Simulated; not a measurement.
## Cost against result

The pair of Li⁺ (SMILES [Li+], atom 1) and C2H7N (SMILES CNC, atoms 2–11), both closed shells, in one local arrangement (a lower one may exist), relaxed at PBE0-D4/def2-TZVP:

Li1  (0.003, 2.080, -0.999)
C2  (1.067, -0.481, -0.428)
N3  (0.162, 0.526, 0.160)
C4  (-1.163, -0.059, 0.442)
H5  (2.067, -0.062, -0.553)
H6  (0.689, -0.789, -1.405)
H7  (1.142, -1.373, 0.199)
H8  (0.562, 0.792, 1.057)
H9  (-1.645, -0.349, -0.495)
H10  (-1.796, 0.668, 0.953)
H11  (-1.087, -0.952, 1.068)
(Å)

Interaction energies are counterpoise-corrected; the time is that of the whole pair.

Basis: as named in each row; cores frozen in the correlated methods. The outer core shell of Li, Na, Mg and K is correlated. B3LYP uses VWN-RPA correlation. Extrapolation: Hartree–Fock as exp(−7.88 √X), correlation as X^−2.97.

Times are rough, for one single point on 4 threads of a shared host (Arm Neoverse V1).

The estimate by CCSD(T) at an estimated basis limit (MP2 extrapolated from triple and quadruple zeta, plus CCSD(T) − MP2 in triple zeta) is -42.07 kcal/mol.

```tsv
method	basis	time (s)	interaction energy (kcal/mol)	method less estimate
HF	STO-3G	under 1	-51.36	-9.29
PBE-D4	STO-3G	under 1	-55.27	-13.21
SPW92	def2-SVP	under 1	-45.65	-3.58
B3LYP-D4	6-31G	under 1	-49.41	-7.35
PBE-D4	def2-SVP	under 1	-43.41	-1.35
PBE0-D4	def2-SVP	under 1	-44.12	-2.05
CCSD(T)	def2-SVP	2	-40.72	1.35
revPBE-D4	def2-TZVPPD	2	-41.45	0.61
PBE0-D4	def2-TZVPPD	2	-43.38	-1.32
B3LYP-D4	def2-TZVPPD	2	-43.44	-1.38
HSE06-D4	def2-TZVPPD	2	-43.36	-1.30
PBE-D4	def2-TZVPPD	2	-42.59	-0.53
BLYP-D4	def2-TZVPPD	3	-42.49	-0.43
wB97M-V	def2-SVP	3	-43.29	-1.22
r2SCAN-D4	def2-TZVPPD	3	-40.67	1.39
B2PLYP	def2-TZVPPD	6	-42.67	-0.60
wB97X-V	def2-TZVPPD	6	-42.69	-0.62
B97M-V	def2-TZVPPD	8	-40.71	1.35
wB97M-V	def2-TZVPPD	8	-42.50	-0.43
MP2	def2-QZVPPD	20	-41.87	0.19
CCSD(T)	def2-TZVPPD	87	-41.19	0.87
```

T1 diagnostic: at most 0.009.
